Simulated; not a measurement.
The numbers below are computed, except where a source is named.
Excited configurations of Lr I: one electron is placed in a higher orbital outside [Rn] 5f14 7s2. The ground configuration is [Rn] 5f14 7s2 7p1. Code: a radial shooting solver on a logarithmic mesh with Libxc functionals. Model: Dirac Kohn-Sham, PBE, spin-unpolarised, spherical densities, point nucleus; open shells are shared between the two j in proportion to 2j + 1. Excitation = E - E(ground); binding = E(ion) - E, where the ion is the core of charge +1; n* = 1/sqrt(2 binding) in atomic units, and the quantum defect is n - n*. Eigenvalue and <r> are those of j = l + 1/2.

outer orbital  excitation (eV)  binding (eV)  eigenvalue (eV)  <r> (bohr)
6d                      -0.493         4.501           -1.101       3.541
6f                       3.084         0.923           -0.429       16.93
7d                       2.519         1.489           -0.707       11.61
7f                       3.361         0.646           -0.367       28.48

The Delta-SCF ionisation energy is 4.007 eV (NIST Atomic Spectra Database: 4.96 eV, measured). Self-interaction in the functional shifts the binding energies and quantum defects, so they are the method's values and not measured ones. Spin polarisation and multiplet splitting are left out, so open shells lie too high by an amount that depends on their filling. Sharing an open shell by 2j + 1 raises it above the true ground level by a part of the spin-orbit splitting, which enters the differences from NIST. A negative excitation energy means that this level of theory puts the configuration below the NIST ground configuration.

Beside tabulated values, note that spin-unpolarised runs miss the spin-polarisation part of the exchange energy of open shells.

Cost: 6 timed runs behind this needed 0.24 to 0.35 s of wall time each (median 0.29 s), on one thread (processor not recorded).
